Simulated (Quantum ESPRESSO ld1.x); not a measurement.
The gallium ion Ga+, 30 electrons, occupied as [Ar] 3d10 4s2 (the NIST ground configuration).

Calculated with ld1.x of Quantum ESPRESSO 7.5: Dirac Kohn-Sham, LDA (Slater exchange, VWN5 correlation), spin-unpolarised, spherical densities, point nucleus; speed of light set to 274.072 atomic units (2 times the physical value, a model run).

Energy parts (Ry):
total: -3852.761
kinetic: 3868.016
electron-nucleus: -9228.589
Hartree: 1651.644
exchange-correlation: -143.832

Orbitals (lengths in bohr, moments of r in powers of bohr; <r^-3> diverges for s and p1/2; r(max) is where P^2 peaks; r(90%) holds 90 % of the orbital's charge):
| orbital | occ. | eigenvalue (Ry) | r(max) | <r> | <r^-3> | r(90%) |
|---|---|---|---|---|---|---|
| 1s1/2 | 2 | -743.392 | 0.03245 | 0.04929 | - | 0.0878 |
| 2s1/2 | 2 | -91.5469 | 0.1853 | 0.2210 | - | 0.342 |
| 2p1/2 | 2 | -81.2561 | 0.1470 | 0.1914 | - | 0.313 |
| 2p3/2 | 4 | -80.7602 | 0.1477 | 0.1923 | 847.0 | 0.314 |
| 3s1/2 | 2 | -11.1829 | 0.5719 | 0.6613 | - | 0.991 |
| 3p1/2 | 2 | -7.84719 | 0.5682 | 0.6817 | - | 1.05 |
| 3p3/2 | 4 | -7.78215 | 0.5703 | 0.6844 | 111.8 | 1.06 |
| 3d3/2 | 4 | -2.07888 | 0.5297 | 0.8036 | 11.84 | 1.39 |
| 3d5/2 | 6 | -2.07028 | 0.5304 | 0.8051 | 11.76 | 1.39 |
| 4s1/2 | 2 | -1.20744 | 1.865 | 2.229 | - | 3.34 |
| 4p1/2 | 0 | -0.68693 | 2.300 | 2.814 | - | 4.30 |
| 4p3/2 | 0 | -0.68371 | 2.309 | 2.824 | 5.580 | 4.31 |
| 5s1/2 | 0 | -0.27840 | 5.391 | 6.039 | - | 8.84 |

The highest occupied level is 4s1/2 at -16.428 eV. The density falls to 0.001 e/bohr^3 at r = 3.75 bohr.

Run time: the calculation behind this needed 0.94 s on one thread of Intel Xeon at 2.6 GHz. The host was shared with other jobs.
